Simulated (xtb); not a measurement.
C$_{3}$H$_{8}$O$_{2}$, charge -1, doublet, at the geometry of the source list (a state made from the parent by changing its charge; the spin is typed, not shown lowest). Base run: GFN2-xTB (xtb).

Here is a job for xtb.
```
$ xtb mol.xyz --gfn 2 --chrg -1 --uhf 1 --json

# file mol.xyz
13

C      1.49740000     0.21070000     0.26420000
C      0.09340000     0.38200000    -0.30340000
O     -0.62200000     1.41610000     0.34790000
C     -0.71930000    -0.91880000    -0.22110000
O     -2.00020000    -0.74760000    -0.76880000
H      2.03680000     1.15230000     0.20750000
H      1.44840000    -0.10470000     1.30570000
H      2.04010000    -0.54110000    -0.30040000
H      0.14120000     0.70250000    -1.34960000
H     -0.59560000     1.25210000     1.29830000
H     -0.23270000    -1.71600000    -0.78560000
H     -0.79530000    -1.23070000     0.83530000
H     -2.29210000     0.14330000    -0.52990000
```

Variants of this job, named by their change:

```tsv
change	ΔE vs base (mEh)	G_solv (kcal/mol)	SCF cycles
base	0.000	-	11
acc = 0.0001	0.000	-	18
etemp = 10000	-46.279	-	10
alpb = benzene	-78.701	-49.62	11
alpb = dmf	-85.786	-54.19	11
```

ALPB and GBSA are two models with their own fitted parameters for each solvent, which aren't always the measured dielectric constant.
